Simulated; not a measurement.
Species: Rf I. Configuration: [Hg] 5f14 6p4 6d2 7s2 7p2 (not the ground configuration). Calculated with a radial shooting solver on a logarithmic mesh with Libxc functionals: scalar-relativistic Kohn-Sham, SCAN, spin-unpolarised, spherical densities, finite nucleus; meta-GGA in the generalised Kohn-Sham scheme; Fermi nuclear charge, rms radius 5.95 fm (estimated from 0.836 A^(1/3) + 0.57 fm).

Unscreened Slater integrals over Kohn-Sham orbitals (hartree).

\begin{tabular}{lr}
integral & value \\ \hline
F0(7p,7p) & 0.21069 \\
F2(7p,7p) & 0.11358 \\
F0(7p,6d) & 0.25682 \\
F2(7p,6d) & 0.090782 \\
G1(7p,6d) & 0.051741 \\
G3(7p,6d) & 0.038703 \\
F0(7p,7s) & 0.24348 \\
G1(7p,7s) & 0.12374 \\
F0(7p,5f) & 0.27569 \\
F2(7p,5f) & 0.036803 \\
G2(7p,5f) & 0.0088234 \\
G4(7p,5f) & 0.0078804 \\
F0(6d,6d) & 0.41786 \\
F2(6d,6d) & 0.21924 \\
F4(6d,6d) & 0.14518 \\
F0(6d,7s) & 0.34633 \\
G2(6d,7s) & 0.12500 \\
F0(6d,5f) & 0.52603 \\
F2(6d,5f) & 0.15775 \\
F4(6d,5f) & 0.080024 \\
G1(6d,5f) & 0.070191 \\
G3(6d,5f) & 0.056977 \\
G5(6d,5f) & 0.044216 \\
F0(7s,7s) & 0.30953 \\
F0(7s,5f) & 0.39585 \\
G3(7s,5f) & 0.019877 \\
F0(5f,5f) & 0.98345 \\
F2(5f,5f) & 0.49233 \\
F4(5f,5f) & 0.32372 \\
F6(5f,5f) & 0.23866 \\
\end{tabular}

Derived for the open shells (J is the average intra-shell exchange parameter used in DFT+U). 6d: Racah B = F2/49 - 5 F4/441 = 0.002828 hartree, C = 35 F4/441 = 0.01152 hartree, C/B = 4.07, F4/F2 = 0.662, J = (F2 + F4)/14 = 0.02603 hartree. 7p: J = F2/5 = 0.02272 hartree.

Timing: the calculation behind this took 0.14 s of wall time on one thread (processor not recorded).
